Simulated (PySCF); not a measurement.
C3H5ClOSi, SMILES Cl[Si@@H]1CC=CO1. Heavy atoms are numbered as in [Cl:1][Si@@H:2]1[CH2:3][CH:4]=[CH:5][O:6]1. Hydrogens are named by the atom that carries them.

The structure is a stationary point at B3LYP-D3(BJ)/def2-SVP. The structure was generated by enumeration; whether it is a known compound was not checked. Other conformers were not sampled.

These are PySCF with PBE/def2-TZVP values and carry that method's errors.

ESP charges are fitted to the potential on shells at 1.4 to 2.0 van der Waals radii. Atomic charges (e), one atom of each kind:

```json
[
 {"atom": "Cl1", "ESP fit": "-0.12", "meta-Löwdin": "-0.28", "IAO": "-0.30", "Mulliken": "-0.22"},
 {"atom": "Si2 (SiH)", "ESP fit": "0.25", "meta-Löwdin": "0.96", "IAO": "1.10", "Mulliken": "0.48"},
 {"atom": "C3 (CH2)", "ESP fit": "-0.07", "meta-Löwdin": "-0.46", "IAO": "-0.57", "Mulliken": "-0.27"},
 {"atom": "C4 (CH)", "ESP fit": "-0.19", "meta-Löwdin": "-0.20", "IAO": "-0.24", "Mulliken": "-0.21"},
 {"atom": "C5 (CH)", "ESP fit": "-0.09", "meta-Löwdin": "0.06", "IAO": "0.03", "Mulliken": "0.04"},
 {"atom": "O6", "ESP fit": "-0.19", "meta-Löwdin": "-0.53", "IAO": "-0.56", "Mulliken": "-0.29"},
 {"atom": "H on Si2", "ESP fit": "0.00", "meta-Löwdin": "-0.09", "IAO": "-0.12", "Mulliken": "-0.01"},
 {"atom": "H on C3", "ESP fit": "0.08", "meta-Löwdin": "0.14", "IAO": "0.17", "Mulliken": "0.12"},
 {"atom": "H on C4", "ESP fit": "0.11", "meta-Löwdin": "0.13", "IAO": "0.16", "Mulliken": "0.12"},
 {"atom": "H on C5", "ESP fit": "0.16", "meta-Löwdin": "0.13", "IAO": "0.17", "Mulliken": "0.12"}
]
```

Computed Mayer and Wiberg (Löwdin basis) orders of the bonds:
```tsv
bond	Mayer	Wiberg
Cl1–Si2	1.19	1.83
Si2–C3	1.00	1.09
C3–C4	1.01	1.24
C4–C5	1.84	2.01
Si2–O6	1.10	1.38
C5–O6	1.08	1.58
```
